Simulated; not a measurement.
Species: Ba IV. Configuration: [Kr] 4d10 5s2 5p5.

Method: Dirac Kohn-Sham, LDA (Slater exchange, VWN5 correlation), spin-unpolarised, spherical densities, finite nucleus; open shells fill j = l - 1/2 first; Fermi nuclear charge, rms radius 4.8378 fm; computed with a radial shooting solver on a logarithmic mesh with Libxc functionals.

Energy parts (eV):
total: -221251.93
kinetic: 236113.73
electron-nucleus: -536886.61
Hartree: 84722.07
exchange-correlation: -5201.12

Orbitals (lengths in bohr, moments of r in powers of bohr; r(max) is where P^2 peaks; r(90%) holds 90 % of the orbital's charge):
orbital,occ.,eigenvalue (eV),r(90%),<r>,r(max),<1/r>
1s1/2,2,-37212.78,0.0461,0.02560,0.01644,60.64
2s1/2,2,-5902.672,0.170,0.1094,0.09311,14.24
2p1/2,2,-5564.614,0.151,0.09197,0.07108,14.23
2p3/2,4,-5183.375,0.159,0.09796,0.07616,12.99
3s1/2,2,-1265.932,0.429,0.2921,0.2669,5.113
3p1/2,2,-1123.683,0.424,0.2818,0.2533,5.029
3p3/2,4,-1050.026,0.440,0.2938,0.2644,4.719
3d3/2,4,-799.3784,0.415,0.2645,0.2131,4.583
3d5/2,6,-783.6579,0.420,0.2683,0.2163,4.504
4s1/2,2,-268.6438,0.970,0.6740,0.6252,2.106
4p1/2,2,-216.8983,1.02,0.6967,0.6370,2.002
4p3/2,4,-201.4020,1.06,0.7242,0.6614,1.899
4d3/2,4,-116.6888,1.20,0.7937,0.6905,1.674
4d5/2,6,-114.0521,1.21,0.8037,0.6987,1.649
4f5/2,0,-22.8382,2.23,1.281,0.8102,1.047
4f7/2,0,-22.6294,2.25,1.292,0.8161,1.038
5s1/2,2,-57.9692,2.29,1.601,1.455,0.8296
5p1/2,2,-43.9036,2.58,1.783,1.593,0.7372
5p3/2,3,-41.5525,2.68,1.853,1.658,0.7042
6s1/2,0,-19.6462,4.92,3.496,3.296,0.3722

The highest occupied level is 5p3/2 at -41.553 eV. The electron density at the nucleus is 3.214e+05 e/bohr^3. Summed over all electrons, <r^2> = 38.16 bohr^2, which gives a Langevin (diamagnetic) susceptibility term of -30.2 x 10^-6 cm^3/mol. For comparison, the ionisation energy in NIST's Atomic Spectra Database is 47.0 eV (semi-empirical). In exact Kohn-Sham theory the highest level is minus the ionisation energy, but local and semilocal functionals leave it too shallow, through self-interaction and a potential that decays too fast; potentials with the right tail come closer.

Beside tabulated values, note that spin-unpolarised runs miss the spin-polarisation part of the exchange energy of open shells.

Cost: the run behind this took 0.12 s of wall time on one thread (processor not recorded).
